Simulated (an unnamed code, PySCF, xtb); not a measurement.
Pulling on the B1–H2 bond in BH2I (SMILES BI) (multiplicity 1 held, fragments rigid). Energies count from the point at 1.183 Å.
Geometry at that point (charge 0, multiplicity 1):
```xyz
4

B     -1.0069    -1.5282     0.2633
H     -0.6251    -2.3051     1.0692
H     -1.9865    -1.6589    -0.3861
I      0.1443     0.2190    -0.0377
```

| level | energy at R = 3.784 Å (kJ/mol) | cost |
|---|---|---|
| GFN2-xTB | 528.2 | - |
| R-HF/3-21G | 779.4 | - |
| U-HF/LANL2DZ | 364.5 | - |
| R-HF/def2-TZVPP | 725.0 | - |
| U-HF/def2-TZVPP | 365.9 | - |
| R-PBE/def2-TZVPP | 531.2 | ×1 |
| R-BP86/LANL2DZ | 547.3 | - |
| R-r2SCAN/def2-TZVPP | 565.7 | ×1 |
| R-B3LYP/LANL2DZ | 598.2 | - |
| U-B3LYP/LANL2DZ | 455.8 | - |
| R-B3LYP/def2-TZVPP | 576.5 | ×0.7 |
| U-B3LYP/def2-TZVPP | 449.8 | - |
| R-wB97X-V/def2-TZVPP | 667.8 | ×2 |
| R-MP2/def2-TZVPP | 591.9 | - |
| U-MP2/def2-TZVPP | 444.9 | - |
| U-SCS-MP2/def2-TZVPP | 456.6 | - |
| R-CCSD(T)/def2-TZVPP | 410.7 | ×5 |
| U-CCSD(T)/def2-TZVPP | 451.0 | - |
| FIC-MRCISD on CASSCF(2,2)/def2-TZVPP | 445.7 | - |
| FIC-MRCISD+Q on CASSCF(2,2)/def2-TZVPP | 449.3 | - |

The rows run from 364.5 (U-HF/LANL2DZ) to 779.4 kJ/mol (R-HF/3-21G). In def2-TZVPP the value moves U-HF 365.9, U-MP2 444.9, U-CCSD(T) 451.0, a shift of 85.0 from U-HF to U-CCSD(T). The R-CCSD(T) value of 410.7, well below FIC-MRCISD+Q (449.3), is a failure of restricted coupled cluster on a nearly broken bond, where its curve tends to turn over, and is not the bond's true energy. The 4 R-functionals in def2-TZVPP without D3 or D4 span 136.6, from R-PBE to R-wB97X-V.

Restricted levels (R-, RO-) in cc, def2 and unpolarised 6-31G sets keep to the state of the molecule at rest. Unrestricted levels (U-) break spin symmetry where that is lower. Active spaces are followed from a long bond inwards. Curves can end on different states.

Frozen-core correlation. Filled d and f shells under p-block atoms count as core. Rows in 3-21G, LANL2DZ carry no dispersion term and start afresh at each structure; the Pople sets are all-electron and without relativity. LANL2DZ brings its own core potentials from Na on.

Doubts at one or more of the structures used: a restricted determinant that unrestricted orbitals would lower (R-HF/3-21G, R-HF/def2-TZVPP, R-PBE/def2-TZVPP, R-r2SCAN/def2-TZVPP, R-B3LYP/def2-TZVPP, R-wB97X-V/def2-TZVPP, R-MP2/def2-TZVPP, R-CCSD(T)/def2-TZVPP); a spin-contaminated determinant (U-HF/LANL2DZ, U-HF/def2-TZVPP, U-B3LYP/LANL2DZ, U-B3LYP/def2-TZVPP, U-MP2/def2-TZVPP, U-SCS-MP2/def2-TZVPP, U-CCSD(T)/def2-TZVPP); other coupled-cluster roots lie near (R-CCSD(T)/def2-TZVPP); T1 above 0.05 (R-CCSD(T)/def2-TZVPP).

Codes used: the unnamed code with Gaussian orbitals; PySCF for 3-21G rows, LANL2DZ rows; xtb for the GFN methods.  In def2 rows elements past Kr take small-core potentials, without spin–orbit coupling. The GFN methods have no spin term and hold the electronic entropy of 300 K.

Costs are rough ratios of core time to R-PBE/def2-TZVPP (about 1.9 s over the structures, on one shared machine); a dash marks a level with no comparable run of its own.
